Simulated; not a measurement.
The numbers below are computed, except where a source is named.
No84+, 18 electrons, occupied as [Ar]. Level of theory: non-relativistic Kohn-Sham, PBE, spin-polarised, spherical densities, point nucleus; relativity is left out, which matters for an element this heavy (a radial shooting solver on a logarithmic mesh with Libxc functionals).

Normalised radial functions P(r) = r R(r), r in bohr:

```
   r/bohr * 2s, o 3s, + 3p (the largest magnitude, 4.31, reaches the edge; | marks zero, & curves that meet)
0.0008493                             + o*
0.0009424                             + o *
 0.001054                             + o *
  0.00117                             + o  *
 0.001308                             +  o *
 0.001463                             +  o *
 0.001624                             +  o  *
 0.001816                             +  o   *
 0.002015                             +   o  *
 0.002254                             +   o   *
 0.002501                             +   o   *
 0.002797                             +    o   *
 0.003104                             |+   o    *
 0.003472                             |+   o    *
 0.003883                             |+    o    *
 0.004309                             |+    o     *
 0.004819                             |+    o     *
 0.005348                             | +    o     *
 0.005981                             | +    o     *
 0.006637                             | +    o      *
 0.007423                             |  +   o      *
 0.008237                             |  +   o      *
 0.009213                             |   +  o     *
  0.01031                             |   + o      *
  0.01143                             |    +o     *
  0.01279                             |    o+   *
  0.01419                             |   o  + *
  0.01587                             |  o  * +
  0.01761                             |o  *   +
   0.0197                            o*        +
  0.02186                          *o |         +
  0.02445                      * o    |          +
  0.02735                  *   o      |           +
  0.03035              *      o       |           +
  0.03394          *        o         |           +
  0.03766       *          o          |          +
  0.04212    *            o           |         +
  0.04674   *              o          |       +
  0.05228  *                o         |    +
  0.05801  *                  o       | +
  0.06489    *                    o  +|
  0.07258      *                 +    o
  0.08053         *          +        |   o
  0.09007             *  +            |        o
  0.09995             +   *           |            o
   0.1118           +        *        |                o
    0.124          +            *     |                  o
   0.1387          +              *   |                  o
    0.154            +              * |                 o
   0.1722              +             *|               o
   0.1926                 +          *|            o
   0.2137                    +        *         o
    0.239                       +     *      o
   0.2652                         +   *   o
   0.2967                           + * o
   0.3292                            +*o
   0.3682                             &o
   0.4086                             &
    0.457                             &
```

2s: eigenvalue -29450 eV, 1 radial node at r = 0.0198 bohr, <r> = 0.0612 bohr, 90 % of the charge inside 0.0934 bohr. 3s: eigenvalue -12163.7 eV, 2 radial nodes at r = 0.0189, 0.0728 bohr, <r> = 0.143 bohr, 90 % of the charge inside 0.207 bohr. 3p: eigenvalue -11938.6 eV, 1 radial node at r = 0.0623 bohr, <r> = 0.134 bohr, 90 % of the charge inside 0.198 bohr.

The run behind this took 0.08 s of wall time on one thread (processor not recorded).
